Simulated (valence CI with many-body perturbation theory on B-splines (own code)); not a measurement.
E1 transitions of Db⁷⁴⁺

Level of theory: relativistic CI+MBPT: three valence electrons over a frozen Dirac-Fock core [Ar] 3d10, radial functions for each j: 11 s, 11 p, 9 d, 7 f, 5 g, 2 h, 1 i, with the one-electron correlation potential Σ1 (screened to all orders), the two-electron term Σ2, the three-electron term Σ3, Breit, model QED; selected single and double excitations, second order for the rest (own B-spline code, finite nucleus).

No measured spectrum was set against this ion. As an estimate, large intervals hold to a few tenths of a per cent, small ones and those within an open d or f shell to about a per cent.

Lines 151 to 200 of 281 in falling wavelength, among levels below 2125.1 eV, chosen from the strongest by gf and those to the six lowest levels. Wavelengths and rates use the calculated energies. Electric multipoles are in the length gauge, E1 and E2 with the static RPA response of the core. Weak lines are less certain than strong ones. Lines between different terms over intervals too small for the method are left out, as are lines whose strength nearly cancels. The highest levels of a list are the least certain.

Levels are named by their leading jj configuration (3d3/2^4 stands for four electrons in 3d with j = 3/2), which in mixed levels can hold well under half, so a name can repeat and another be missing. Letters in brackets count levels of one name in rising energy.

| λ vac (nm) | Upper | Lower | A (s⁻¹) | S (a.u.) with core polarisation | S without |
| --- | --- | --- | --- | --- | --- |
| 1.455 | (4p1/2 4p3/2 4d5/2) J=5/2 [b] | (4s 4p1/2 4d5/2) J=3/2 | 3.90e+12 | 3.56e-02 | 3.72e-02 |
| 1.454 | (4p1/2 4p3/2 4d3/2) J=5/2 [b] | (4s 4p1/2 4d3/2) J=3/2 [b] | 1.15e+13 | 1.05e-01 | 1.10e-01 |
| 1.453 | (4s 4p3/2 4d3/2) J=3/2 [b] | (4s^2 4d3/2) J=3/2 | 1.12e+13 | 6.77e-02 | 7.08e-02 |
| 1.452 | (4p1/2 4p3/2^2) J=1/2 | (4s 4p1/2 4p3/2) J=1/2 | 4.13e+12 | 1.25e-02 | 1.30e-02 |
| 1.449 | (4p1/2 4p3/2 4d5/2) J=7/2 [b] | (4s 4p1/2 4d5/2) J=5/2 [b] | 3.15e+12 | 3.78e-02 | 3.95e-02 |
| 1.449 | (4p1/2 4p3/2 4d3/2) J=3/2 [b] | (4s 4p1/2 4d3/2) J=1/2 | 3.96e+12 | 2.38e-02 | 2.48e-02 |
| 1.448 | (4p1/2 4p3/2 4d3/2) J=7/2 | (4s 4p1/2 4d3/2) J=5/2 | 1.19e+13 | 1.42e-01 | 1.49e-01 |
| 1.447 | (4p1/2 4p3/2^2) J=1/2 | (4s 4p1/2 4p3/2) J=3/2 [b] | 1.33e+13 | 3.97e-02 | 4.15e-02 |
| 1.445 | (4p1/2^2 4p3/2) J=3/2 | (4s 4p1/2^2) J=1/2 | 6.52e+12 | 3.89e-02 | 4.06e-02 |
| 1.444 | (4p1/2 4p3/2 4d3/2) J=1/2 [b] | (4s 4p1/2 4d3/2) J=1/2 | 6.81e+12 | 2.03e-02 | 2.12e-02 |
| 1.444 | (4s 4p1/2 4p3/2) J=3/2 [b] | (4s^2 4p1/2) J=1/2 | 9.68e+12 | 5.75e-02 | 6.01e-02 |
| 1.443 | (4p1/2 4p3/2 4d3/2) J=5/2 [a] | (4s 4p1/2 4d3/2) J=3/2 [a] | 4.72e+12 | 4.20e-02 | 4.39e-02 |
| 1.442 | (4p1/2 4p3/2 4d5/2) J=3/2 [a] | (4s 4p1/2 4d5/2) J=5/2 [a] | 3.16e+12 | 1.87e-02 | 1.95e-02 |
| 1.442 | (4p1/2 4p3/2 4d5/2) J=1/2 | (4s 4p1/2 4d5/2) J=3/2 | 7.08e+12 | 2.10e-02 | 2.19e-02 |
| 1.442 | (4p1/2 4p3/2^2) J=3/2 | (4s 4p1/2 4p3/2) J=5/2 | 1.52e+12 | 9.01e-03 | 9.43e-03 |
| 1.442 | (4s 4p3/2 4d3/2) J=5/2 [b] | (4s^2 4d3/2) J=3/2 | 2.35e+13 | 2.09e-01 | 2.18e-01 |
| 1.440 | (4p1/2 4p3/2^2) J=5/2 | (4s 4p1/2 4p3/2) J=5/2 | 6.73e+12 | 5.95e-02 | 6.22e-02 |
| 1.440 | (4s 4p3/2^2) J=1/2 | (4s^2 4p3/2) J=3/2 | 1.22e+13 | 3.59e-02 | 3.76e-02 |
| 1.439 | (4p1/2 4p3/2 4d5/2) J=5/2 [a] | (4s 4p1/2 4d5/2) J=5/2 [a] | 8.57e+11 | 7.56e-03 | 7.91e-03 |
| 1.439 | (4p1/2 4p3/2 4d5/2) J=3/2 [b] | (4s 4p1/2 4d5/2) J=5/2 [b] | 8.18e+12 | 4.81e-02 | 5.03e-02 |
| 1.439 | (4s 4p1/2 4p3/2) J=1/2 | (4s^2 4p1/2) J=1/2 | 1.70e+13 | 4.99e-02 | 5.21e-02 |
| 1.438 | (4s 4p3/2 4d3/2) J=1/2 [b] | (4s^2 4d3/2) J=3/2 | 1.87e+13 | 5.49e-02 | 5.74e-02 |
| 1.438 | (4s 4p3/2^2) J=3/2 | (4s^2 4p3/2) J=3/2 | 1.66e+13 | 9.72e-02 | 1.02e-01 |
| 1.436 | (4p1/2 4p3/2 4d3/2) J=3/2 [a] | (4s 4p1/2 4d3/2) J=3/2 [a] | 8.05e+12 | 4.71e-02 | 4.92e-02 |
| 1.436 | (4s 4p3/2 4d5/2) J=3/2 [b] | (4s^2 4d5/2) J=5/2 | 1.50e+13 | 8.74e-02 | 9.14e-02 |
| 1.435 | (4p1/2 4p3/2 4d3/2) J=1/2 [a] | (4s 4p1/2 4d3/2) J=3/2 [a] | 1.21e+13 | 3.53e-02 | 3.69e-02 |
| 1.433 | (4p1/2 4p3/2 4d5/2) J=7/2 [b] | (4s 4p1/2 4d5/2) J=7/2 | 4.14e+12 | 4.82e-02 | 5.03e-02 |
| 1.433 | (4p1/2^2 4f5/2) J=5/2 | (4s 4p1/2 4p3/2) J=3/2 [b] | 3.54e+11 | 3.09e-03 | 3.23e-03 |
| 1.427 | (4s 4p3/2 4d5/2) J=5/2 [b] | (4s^2 4d5/2) J=5/2 | 1.40e+13 | 1.21e-01 | 1.26e-01 |
| 1.426 | (4s 4p1/2 4f5/2) J=5/2 [b] | (4s^2 4p3/2) J=3/2 | 9.47e+10 | 8.14e-04 | 8.51e-04 |
| 1.420 | (4s 4p1/2 4f5/2) J=3/2 | (4s^2 4p3/2) J=3/2 | 8.59e+12 | 4.86e-02 | 5.09e-02 |
| 1.418 | (4p1/2 4p3/2^2) J=3/2 | (4s 4p1/2 4p3/2) J=3/2 [a] | 1.09e+13 | 6.16e-02 | 6.44e-02 |
| 1.416 | (4p1/2 4p3/2^2) J=5/2 | (4s 4p1/2 4p3/2) J=3/2 [a] | 3.90e+10 | 3.28e-04 | 3.45e-04 |
| 1.415 | (4p1/2 4p3/2 4d5/2) J=5/2 [b] | (4s 4p1/2 4d5/2) J=5/2 [a] | 5.70e+12 | 4.78e-02 | 5.00e-02 |
| 1.411 | (4p1/2 4p3/2 4d3/2) J=5/2 [b] | (4s 4p1/2 4d3/2) J=5/2 | 8.17e+11 | 6.80e-03 | 7.13e-03 |
| 1.404 | (4p1/2 4p3/2 4d5/2) J=3/2 [b] | (4s 4p1/2 4d5/2) J=5/2 [a] | 1.19e+12 | 6.49e-03 | 6.78e-03 |
| 1.403 | (4p1/2^2 4f5/2) J=5/2 | (4s 4p1/2 4p3/2) J=5/2 | 2.12e+11 | 1.74e-03 | 1.81e-03 |
| 1.393 | (4p1/2 4p3/2^2) J=1/2 | (4s 4p1/2 4p3/2) J=3/2 [a] | 7.81e+11 | 2.08e-03 | 2.18e-03 |
| 1.389 | (4p1/2 4p3/2 4d3/2) J=5/2 [b] | (4s 4p1/2 4d3/2) J=3/2 [a] | 1.33e+12 | 1.05e-02 | 1.10e-02 |
| 1.380 | (4p1/2^2 4f5/2) J=5/2 | (4s 4p1/2 4p3/2) J=3/2 [a] | 1.18e+10 | 9.20e-05 | 9.66e-05 |
| 1.375 | (4s 4p1/2 4d3/2) J=3/2 [a] | (4s 4p1/2^2) J=1/2 | 6.27e+11 | 3.21e-03 | 3.36e-03 |
| 1.367 | (4s 4p3/2 4d3/2) J=3/2 [a] | (4s 4p1/2 4p3/2) J=3/2 [b] | 5.51e+10 | 2.78e-04 | 2.90e-04 |
| 1.367 | (4p1/2 4p3/2 4d3/2) J=3/2 [a] | (4p1/2^2 4p3/2) J=3/2 | 1.25e+12 | 6.31e-03 | 6.61e-03 |
| 1.366 | (4s 4p3/2 4d3/2) J=1/2 [a] | (4s 4p1/2 4p3/2) J=3/2 [b] | 7.35e+11 | 1.85e-03 | 1.94e-03 |
| 1.365 | (4s 4p3/2 4d3/2) J=5/2 [a] | (4s 4p1/2 4p3/2) J=3/2 [b] | 5.78e+11 | 4.36e-03 | 4.55e-03 |
| 1.360 | (4s 4p1/2 4f7/2) J=5/2 | (4s^2 4p3/2) J=3/2 | 9.71e+07 | 7.24e-07 | 7.48e-07 |
| 1.360 | (4s 4d3/2^2) J=3/2 | (4s 4p1/2 4d3/2) J=3/2 [b] | 8.71e+11 | 4.32e-03 | 4.54e-03 |
| 1.353 | (4s 4d3/2^2) J=3/2 | (4s 4p1/2 4d3/2) J=1/2 | 1.47e+13 | 7.18e-02 | 7.52e-02 |
| 1.343 | (4s 4d3/2^2) J=5/2 | (4s 4p1/2 4d3/2) J=3/2 [b] | 2.07e+13 | 1.48e-01 | 1.56e-01 |
| 1.340 | (4s 4p3/2 4d3/2) J=3/2 [a] | (4s 4p1/2 4p3/2) J=5/2 | 2.62e+12 | 1.24e-02 | 1.30e-02 |

The calculation behind this took 94 s of wall time on one thread of Arm Neoverse V2. The host was shared, so the time is rough.
